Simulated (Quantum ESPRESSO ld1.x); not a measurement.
Fm76+, configuration [Ar] 3d6. Calculated with ld1.x of Quantum ESPRESSO 7.5: Dirac Kohn-Sham, PBEsol, spin-unpolarised, spherical densities, point nucleus; open shells are shared between the two j in proportion to 2j + 1.

Unscreened Slater integrals over Kohn-Sham orbitals (hartree). Large and small components are both included. Empty in this configuration: 4p1/2, 4p3/2, 4s1/2.

integral           value
F0(4p3/2,4p3/2)   3.4381
F2(4p3/2,4p3/2)   1.7490
F0(4p3/2,4p1/2)   3.6002
G2(4p3/2,4p1/2)   1.6790
F0(4p3/2,4s1/2)   3.5554
G1(4p3/2,4s1/2)   2.2810
F0(4p3/2,3d5/2)   4.3366
F2(4p3/2,3d5/2)   1.3116
G1(4p3/2,3d5/2)  0.41246
G3(4p3/2,3d5/2)  0.42605
F0(4p3/2,3d3/2)   4.3781
F2(4p3/2,3d3/2)   1.2778
G1(4p3/2,3d3/2)  0.41150
G3(4p3/2,3d3/2)  0.41395
F0(4p1/2,4p1/2)   3.8049
F0(4p1/2,4s1/2)   3.7460
G1(4p1/2,4s1/2)   2.4239
F0(4p1/2,3d5/2)   4.6945
G3(4p1/2,3d5/2)  0.49899
F0(4p1/2,3d3/2)   4.7436
G1(4p1/2,3d3/2)  0.48790
F0(4s1/2,4s1/2)   3.6952
F0(4s1/2,3d5/2)   4.5729
G2(4s1/2,3d5/2)  0.46746
F0(4s1/2,3d3/2)   4.6162
G2(4s1/2,3d3/2)  0.45659
F0(3d5/2,3d5/2)   7.5513
F2(3d5/2,3d5/2)   3.9115
F4(3d5/2,3d5/2)   2.5323
F0(3d5/2,3d3/2)   7.7143
F2(3d5/2,3d3/2)   3.9565
G2(3d5/2,3d3/2)   3.8054
G4(3d5/2,3d3/2)   2.4613
F0(3d3/2,3d3/2)   7.8937
F2(3d3/2,3d3/2)   4.0208

Time and hardware: the calculation behind this needed 0.64 s of wall time on one thread (processor not recorded).
